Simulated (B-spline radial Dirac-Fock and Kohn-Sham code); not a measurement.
## Scattering functions of Es⁶⁰⁺

System: the Es⁶⁰⁺ ion in the configuration [Kr] 4d3.

Method: Dirac-Fock orbitals of the configuration average with a finite nucleus. Computed with a radial B-spline solver. f₀ is the Fourier transform of the spherical electron density, S the Waller-Hartree incoherent function, and s = sin θ/λ. The electron scattering factor follows from the Mott-Bethe formula f_e = 0.023934 Å⁻¹·(Z − f₀)/s².

| s (Å⁻¹) | f₀ | S | f_e (Å) |
| --- | --- | --- | --- |
| 0 | 39.000 | 0.000 | – |
| 0.05 | 38.976 | 0.022 | 574.646 |
| 0.06 | 38.965 | 0.032 | 399.130 |
| 0.07 | 38.953 | 0.043 | 293.299 |
| 0.09 | 38.922 | 0.071 | 177.518 |
| 0.11 | 38.884 | 0.107 | 118.910 |
| 0.13 | 38.838 | 0.149 | 85.202 |
| 0.16 | 38.755 | 0.224 | 56.324 |
| 0.2 | 38.619 | 0.349 | 36.129 |
| 0.25 | 38.407 | 0.541 | 23.204 |
| 0.3 | 38.152 | 0.771 | 16.182 |
| 0.37 | 37.722 | 1.154 | 10.713 |
| 0.45 | 37.136 | 1.670 | 7.312 |
| 0.55 | 36.272 | 2.413 | 4.963 |
| 0.67 | 35.071 | 3.416 | 3.409 |
| 0.83 | 33.253 | 4.876 | 2.284 |
| 1.01 | 31.021 | 6.586 | 1.595 |
| 1.23 | 28.206 | 8.655 | 1.120 |
| 1.51 | 24.772 | 11.134 | 0.779 |
| 1.85 | 21.162 | 13.849 | 0.544 |
| 2.26 | 17.796 | 16.685 | 0.381 |
| 2.76 | 14.860 | 19.510 | 0.264 |
| 3.38 | 12.172 | 22.253 | 0.182 |

f₀ starts at the number of electrons, 39, and has fallen to half at s ≈ 2.05 Å⁻¹. The sum of ⟨r²⟩ over the electrons is 1.303 bohr². For an ion f_e diverges as s goes to zero, because of the net charge.
